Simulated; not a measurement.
By single points with PBE-D3(BJ)/def2-SVP it is the lowest of the spin states computed. This state lies 1.33 eV below the relaxed state of multiplicity 4. The geometry has D4h symmetry (within 0.05 Å) and had no frequency check at the DFT level, so a distortion to lower symmetry isn't ruled out.

Species: Co phthalocyanine, multiplicity 2 (charge 0, multiplicity 2).

Computed with PBE-D3(BJ)/def2-SVP run with an electronic-structure code. No frequencies were computed at this level.

Input:
```yaml
crystal:
  periodic: [false, false, false]
  atoms:
    - { symbol: Co, position_ang: [-0.000052, 0.000084, -0.001464] }
    - { symbol: N, position_ang: [1.896029, -0.000319, -0.000902] }
    - { symbol: N, position_ang: [2.353769, 2.352896, -0.000491] }
    - { symbol: C, position_ang: [2.715289, 1.097188, -0.000115] }
    - { symbol: C, position_ang: [2.714789, -1.098175, -0.000352] }
    - { symbol: C, position_ang: [4.104546, 0.700075, 0.001349] }
    - { symbol: C, position_ang: [4.104222, -0.701665, 0.001126] }
    - { symbol: C, position_ang: [5.29015, 1.417309, 0.003127] }
    - { symbol: C, position_ang: [5.289396, -1.419593, 0.002544] }
    - { symbol: C, position_ang: [6.470972, 0.695694, 0.004638] }
    - { symbol: C, position_ang: [6.470621, -0.698642, 0.004314] }
    - { symbol: H, position_ang: [5.280675, 2.495489, 0.003382] }
    - { symbol: H, position_ang: [5.279201, -2.497761, 0.002346] }
    - { symbol: H, position_ang: [7.415407, 1.219888, 0.006141] }
    - { symbol: H, position_ang: [7.414778, -1.223329, 0.005553] }
    - { symbol: N, position_ang: [0.000291, 1.896089, -0.000879] }
    - { symbol: N, position_ang: [-2.352941, 2.3539, 0.000131] }
    - { symbol: C, position_ang: [-1.097212, 2.715371, -0.000433] }
    - { symbol: C, position_ang: [1.09818, 2.714819, -0.000998] }
    - { symbol: C, position_ang: [-0.700038, 4.104631, -0.000476] }
    - { symbol: C, position_ang: [0.701703, 4.104256, -0.000973] }
    - { symbol: C, position_ang: [-1.41721, 5.290272, -0.000163] }
    - { symbol: C, position_ang: [1.419692, 5.28939, -0.001206] }
    - { symbol: C, position_ang: [-0.695527, 6.471063, -0.000405] }
    - { symbol: C, position_ang: [0.698808, 6.470653, -0.000931] }
    - { symbol: H, position_ang: [-2.495388, 5.280875, 0.000252] }
    - { symbol: H, position_ang: [2.497864, 5.279113, -0.00161] }
    - { symbol: H, position_ang: [-1.219656, 7.415534, -0.000153] }
    - { symbol: H, position_ang: [1.22354, 7.414788, -0.001111] }
    - { symbol: N, position_ang: [-1.896107, 0.000483, -0.001947] }
    - { symbol: N, position_ang: [-2.353821, -2.35279, -0.003704] }
    - { symbol: C, position_ang: [-2.715286, -1.097065, -0.003176] }
    - { symbol: C, position_ang: [-2.714927, 1.098318, -0.000523] }
    - { symbol: C, position_ang: [-4.104557, -0.700025, -0.002621] }
    - { symbol: C, position_ang: [-4.104357, 0.701719, -0.000379] }
    - { symbol: C, position_ang: [-5.29, -1.417512, -0.003441] }
    - { symbol: C, position_ang: [-5.289696, 1.419379, 0.001583] }
    - { symbol: C, position_ang: [-6.470961, -0.696132, -0.001653] }
    - { symbol: C, position_ang: [-6.470793, 0.6982, 0.00097] }
    - { symbol: H, position_ang: [-5.280223, -2.495685, -0.005389] }
    - { symbol: H, position_ang: [-5.27983, 2.497553, 0.003541] }
    - { symbol: H, position_ang: [-7.415314, -1.220473, -0.002203] }
    - { symbol: H, position_ang: [-7.415033, 1.22274, 0.00255] }
    - { symbol: N, position_ang: [-0.000392, -1.89596, -0.002316] }
    - { symbol: N, position_ang: [2.352844, -2.353758, -0.000721] }
    - { symbol: C, position_ang: [1.097123, -2.715218, -0.001524] }
    - { symbol: C, position_ang: [-1.098234, -2.714735, -0.002892] }
    - { symbol: C, position_ang: [0.70002, -4.104472, -0.001163] }
    - { symbol: C, position_ang: [-0.701718, -4.104177, -0.00198] }
    - { symbol: C, position_ang: [1.417332, -5.290026, 0.000371] }
    - { symbol: C, position_ang: [-1.419575, -5.289396, -0.001098] }
    - { symbol: C, position_ang: [0.695783, -6.470886, 0.001278] }
    - { symbol: C, position_ang: [-0.698554, -6.470582, 0.000608] }
    - { symbol: H, position_ang: [2.49551, -5.280431, 0.000971] }
    - { symbol: H, position_ang: [-2.497744, -5.279303, -0.001588] }
    - { symbol: H, position_ang: [1.220009, -7.415301, 0.002666] }
    - { symbol: H, position_ang: [-1.223198, -7.414764, 0.001539] }
basis:
  gaussian: { orbitals: def2-svp }
hamiltonian:
  xc: pbe
  dispersion: d3bj
relax:
  max_steps: 150
  f_tol: 0.02
scf:
  lower_state_search: light
magnetization:
  spin_polarized: true
  initial_magnetization: 1
```

Output:

```
Functional definition: PBE
7746 factors; their error is unknown
mean field evaluation 1: about -82850.2553 eV, gradient 9.8e1 eV
mean field evaluation 2: about -82623.4500 eV, gradient 2.4e2 eV
mean field evaluation 4: about -82866.7194 eV, gradient 9.5e1 eV
mean field evaluation 8: about -82875.1765 eV, gradient 6.6e1 eV
mean field evaluation 16: about -82898.8577 eV, gradient 4.2e0 eV
mean field evaluation 32: about -82898.8732 eV, gradient 8.2e-6 eV
mean field evaluation 64: about -82898.8389 eV, gradient 2.8e-1 eV
mean field evaluation 96: about -82896.7023 eV, gradient 8.8e0 eV
mean field evaluation 128: about -82898.7949 eV, gradient 2.1e-1 eV
mean field evaluation 160: about -82898.5111 eV, gradient 4.0e0 eV
mean field -82898.87324296 eV, -3046.4774008044 hartree, gradient 8.2e-6 eV, S^2 0.762158; 10 other end points of the search recorded, 0 dependent functions left out
reference -82898.87333429 eV, -3046.4774041605 hartree; 146, 145 occupied and 525, 526 virtual orbitals, 7746 factors
relax step   1: F+E_penalty+E_count = -82901.48956131 eV  Δ(F+E_penalty+E_count) = +0.000e0 eV  max|allowed force component| = 7.796e-1 eV/Å  Δτ_max = 0.0000 Å  (665 SCF iters, accepted)
these checks for a lower state are left out or cut short: starts, cluster_reference, orbital_swaps, neighbouring_geometries, increment
7746 factors; their error is unknown
mean field -82899.36309519 eV, -3046.4954025418 hartree, gradient 5.8e-6 eV, S^2 0.763049; 0 other end points of the search recorded, 0 dependent functions left out
reference -82899.36318795 eV, -3046.4954059505 hartree; 146, 145 occupied and 525, 526 virtual orbitals, 7746 factors
relax step   2: F+E_penalty+E_count = -82901.97582000 eV  Δ(F+E_penalty+E_count) = -4.863e-1 eV  max|allowed force component| = 2.054e-1 eV/Å  Δτ_max = 0.0684 Å  (79 SCF iters, accepted)
these checks for a lower state are left out or cut short: starts, cluster_reference, orbital_swaps, neighbouring_geometries, increment
7746 factors; their error is unknown
mean field evaluation 192: about -82899.4144 eV, gradient 1.5e-5 eV
mean field -82899.41442311 eV, -3046.4972888079 hartree, gradient 8.5e-6 eV, S^2 0.763600; 0 other end points of the search recorded, 0 dependent functions left out
reference -82899.41451646 eV, -3046.4972922386 hartree; 146, 145 occupied and 525, 526 virtual orbitals, 7746 factors
relax step   3: F+E_penalty+E_count = -82902.02466492 eV  Δ(F+E_penalty+E_count) = -4.884e-2 eV  max|allowed force component| = 3.506e-2 eV/Å  Δτ_max = 0.0291 Å  (78 SCF iters, accepted)
these checks for a lower state are left out or cut short: starts, cluster_reference, orbital_swaps, neighbouring_geometries, increment
7746 factors; their error is unknown
mean field -82899.41469031 eV, -3046.4972986274 hartree, gradient 1.3e-6 eV, S^2 0.763634; 0 other end points of the search recorded, 0 dependent functions left out
reference -82899.41478368 eV, -3046.4973020588 hartree; 146, 145 occupied and 525, 526 virtual orbitals, 7746 factors
relax step   4: F+E_penalty+E_count = -82902.02482035 eV  Δ(F+E_penalty+E_count) = -1.554e-4 eV  max|allowed force component| = 1.294e-2 eV/Å  Δτ_max = 0.0012 Å  (72 SCF iters, accepted)
7746 factors; their error is unknown
mean field evaluation 224: about -82895.4764 eV, gradient 1.9e1 eV
mean field evaluation 256: about -82896.8463 eV, gradient 1.4e1 eV
mean field evaluation 288: about -82896.9797 eV, gradient 5.8e0 eV
mean field evaluation 320: about -82897.2625 eV, gradient 1.0e0 eV
mean field evaluation 352: about -82899.4070 eV, gradient 1.7e-1 eV
mean field -82899.41469031 eV, -3046.4972986273 hartree, gradient 1.3e-6 eV, S^2 0.763634; 11 other end points of the search recorded, 0 dependent functions left out
reference -82899.41478368 eV, -3046.4973020588 hartree; 146, 145 occupied and 525, 526 virtual orbitals, 7746 factors
Total energy: -82902.02491373 eV, -3046.5932225688 hartree
Atom 0 at    -0.000005     0.000010    -0.000835 Å, force     0.000047    -0.000081     0.000265 eV/Å
Atom 1 at     1.927478    -0.000399    -0.000067 Å, force     0.012820     0.000031     0.000286 eV/Å
Atom 2 at     2.389272     2.388271    -0.000066 Å, force    -0.001069    -0.001153     0.000125 eV/Å
Atom 3 at     2.753391     1.117028     0.000375 Å, force    -0.007609     0.003268    -0.000417 eV/Å
Atom 4 at     2.752908    -1.118175     0.000572 Å, force    -0.007367    -0.003344    -0.000196 eV/Å
Atom 5 at     4.152607     0.705082     0.001444 Å, force     0.001262    -0.007251     0.000027 eV/Å
Atom 6 at     4.152301    -0.706828     0.001569 Å, force     0.001141     0.007167     0.000057 eV/Å
Atom 7 at     5.350879     1.434132     0.002480 Å, force     0.004145    -0.001411     0.000237 eV/Å
Atom 8 at     5.350241    -1.436420     0.002693 Å, force     0.004098     0.001464     0.000270 eV/Å
Atom 9 at     6.550105     0.706440     0.003698 Å, force    -0.001438     0.003885    -0.000114 eV/Å
Atom 10 at     6.549793    -0.709267     0.003798 Å, force    -0.001456    -0.003863    -0.000263 eV/Å
Atom 11 at     5.335456     2.533621     0.002454 Å, force    -0.001460    -0.000616    -0.000124 eV/Å
Atom 12 at     5.334295    -2.535901     0.002805 Å, force    -0.001362     0.000614    -0.000058 eV/Å
Atom 13 at     7.511217     1.242761     0.004621 Å, force    -0.000350    -0.001041    -0.000063 eV/Å
Atom 14 at     7.510670    -1.246011     0.004761 Å, force    -0.000357     0.001026     0.000015 eV/Å
Atom 15 at     0.000397     1.927478    -0.000431 Å, force    -0.000024     0.012940     0.000182 eV/Å
Atom 16 at    -2.388276     2.389281     0.000026 Å, force     0.001039    -0.001039     0.000024 eV/Å
Atom 17 at    -1.117030     2.753394    -0.000210 Å, force    -0.003232    -0.007586    -0.000294 eV/Å
Atom 18 at     1.118175     2.752907    -0.000476 Å, force     0.003299    -0.007348    -0.000147 eV/Å
Atom 19 at    -0.705080     4.152611    -0.000363 Å, force     0.007248     0.001256    -0.000013 eV/Å
Atom 20 at     0.706829     4.152300    -0.000644 Å, force    -0.007143     0.001123     0.000074 eV/Å
Atom 21 at    -1.434122     5.350888    -0.000325 Å, force     0.001406     0.004161     0.000286 eV/Å
Atom 22 at     1.436431     5.350235    -0.000913 Å, force    -0.001480     0.004083     0.000301 eV/Å
Atom 23 at    -0.706421     6.550110    -0.000551 Å, force    -0.003883    -0.001429    -0.000301 eV/Å
Atom 24 at     0.709285     6.549792    -0.000869 Å, force     0.003857    -0.001460     0.000005 eV/Å
Atom 25 at    -2.533611     5.335476    -0.000074 Å, force     0.000615    -0.001478    -0.000060 eV/Å
Atom 26 at     2.535912     5.334275    -0.001102 Å, force    -0.000614    -0.001338    -0.000066 eV/Å
Atom 27 at    -1.242737     7.511226    -0.000533 Å, force     0.001036    -0.000353     0.000053 eV/Å
Atom 28 at     1.246034     7.510666    -0.001083 Å, force    -0.001025    -0.000358     0.000021 eV/Å
Atom 29 at    -1.927481     0.000414    -0.001215 Å, force    -0.012859     0.000043     0.000288 eV/Å
Atom 30 at    -2.389274    -2.388265    -0.002491 Å, force     0.001184     0.001188     0.000277 eV/Å
Atom 31 at    -2.753379    -1.117015    -0.002040 Å, force     0.007385    -0.003331     0.000031 eV/Å
Atom 32 at    -2.752924     1.118189    -0.000424 Å, force     0.007544     0.003248    -0.000676 eV/Å
Atom 33 at    -4.152599    -0.705082    -0.001864 Å, force    -0.001140     0.007160     0.000078 eV/Å
Atom 34 at    -4.152315     0.706828    -0.000631 Å, force    -0.001240    -0.007261    -0.000082 eV/Å
Atom 35 at    -5.350842    -1.434176    -0.002430 Å, force    -0.004121     0.001471     0.000435 eV/Å
Atom 36 at    -5.350284     1.436375     0.000161 Å, force    -0.004158    -0.001399     0.000441 eV/Å
Atom 37 at    -6.550093    -0.706525    -0.001590 Å, force     0.001464    -0.003863    -0.000212 eV/Å
Atom 38 at    -6.549814     0.709181    -0.000262 Å, force     0.001446     0.003896    -0.000275 eV/Å
Atom 39 at    -5.335354    -2.533664    -0.003384 Å, force     0.001369     0.000615    -0.000062 eV/Å
Atom 40 at    -5.334406     2.535857     0.001242 Å, force     0.001468    -0.000616    -0.000216 eV/Å
Atom 41 at    -7.511192    -1.242870    -0.001972 Å, force     0.000355     0.001031     0.000078 eV/Å
Atom 42 at    -7.510703     1.245903     0.000439 Å, force     0.000349    -0.001041    -0.000073 eV/Å
Atom 43 at    -0.000405    -1.927471    -0.001202 Å, force     0.000038    -0.012863     0.000404 eV/Å
Atom 44 at     2.388269    -2.389271     0.000385 Å, force    -0.001151     0.001155     0.000239 eV/Å
Atom 45 at     1.117023    -2.753381    -0.000417 Å, force     0.003259     0.007517    -0.000331 eV/Å
Atom 46 at    -1.118179    -2.752906    -0.001868 Å, force    -0.003348     0.007395    -0.000441 eV/Å
Atom 47 at     0.705079    -4.152599    -0.000517 Å, force    -0.007202    -0.001226     0.000084 eV/Å
Atom 48 at    -0.706830    -4.152299    -0.001489 Å, force     0.007198    -0.001156     0.000106 eV/Å
Atom 49 at     1.434144    -5.350861     0.000429 Å, force    -0.001439    -0.004111     0.000308 eV/Å
Atom 50 at    -1.436408    -5.350248    -0.001533 Å, force     0.001451    -0.004125     0.000316 eV/Å
Atom 51 at     0.706464    -6.550095     0.000476 Å, force     0.003875     0.001436    -0.000356 eV/Å
Atom 52 at    -0.709243    -6.549793    -0.000498 Å, force    -0.003872     0.001448    -0.000212 eV/Å
Atom 53 at     2.533632    -5.335413     0.001260 Å, force    -0.000614     0.001413    -0.000104 eV/Å
Atom 54 at    -2.535890    -5.334324    -0.002190 Å, force     0.000614     0.001398    -0.000130 eV/Å
Atom 55 at     1.242790    -7.511204     0.001282 Å, force    -0.001031     0.000354     0.000011 eV/Å
Atom 56 at    -1.245980    -7.510674    -0.000410 Å, force     0.001030     0.000355    -0.000037 eV/Å
Dipole moment:     0.000007    -0.000018     0.000420 e Å
```

Cost: roughly 80 core-minutes.
